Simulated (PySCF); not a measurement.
Isomers of C5H13O2P. Computed with PBE0-D3(BJ)/def2-SVP geometry optimisation, gas phase (PySCF 2.14.0). One conformer each; no zero-point energy, no entropy. No frequencies were run at this level. Point groups hold within 0.08 Å.

Task: Rank from lowest to highest electronic energy at this level (kcal/mol).
A. `[CH3:1][CH2:2][P@H:3](=[O:4])[CH2:5][CH2:6][CH2:7][OH:8]` with C1–C2–P3–O4 56°, C2–P3–C5–C6 -170°, P3–C5–C6–C7 -48°, C5–C6–C7–O8 -43°, C6–C7–O8–H 86°
B. `[CH3:1][CH2:2][P@:3]([CH3:4])(=[O:5])[CH2:6][O:7][CH3:8]` with C1–C2–P3–C4 175°, C2–P3–C6–O7 -54°, P3–C6–O7–C8 -179°

Result: A (0.0), B (7.8).

As drawn, the lower has an O–H bond, which the higher lacks.

```json
{"SMILES": "CC[P@H](=O)CCCO", "E (Eh)": "-689.30382", "E rel (kcal/mol)": "0.0", "dipole (D)": "5.06", "point group": "C1", "A, B, C (MHz)": "3002, 1022, 945.6"}
{"SMILES": "CC[P@](C)(=O)COC", "E (Eh)": "-689.29136", "E rel (kcal/mol)": "7.8", "dipole (D)": "3.96", "point group": "C1", "A, B, C (MHz)": "2103, 1208, 987.5"}
```

Task: How do the relative energies change in single points at PBE0/pcSseg-1 (no added dispersion term) on the same geometries?

Result: 
```
          SMILES  PBE0-D3(BJ)/def2-SVP (kcal/mol)  PBE0/pcSseg-1 (kcal/mol)  shift
 CC[P@H](=O)CCCO                              0.0                       0.0    0.0
CC[P@](C)(=O)COC                              7.8                       5.3   -2.5
```

Each column counts from its own lowest isomer. The order is unchanged; the largest shift is 2.5 kcal/mol.

Wall-clock times with 21 atoms in the input: PBE0/pcSseg-1 NMR shielding (2 runs), 36 to 38 s each; PBE0-D3(BJ)/def2-SVP geometry optimisation (2 runs), 2.6 to 4.2 min each. They ran on one thread of Arm Neoverse V1. The times give a sense of scale, and aren't a controlled comparison. The hosts were shared, so the times are rough.
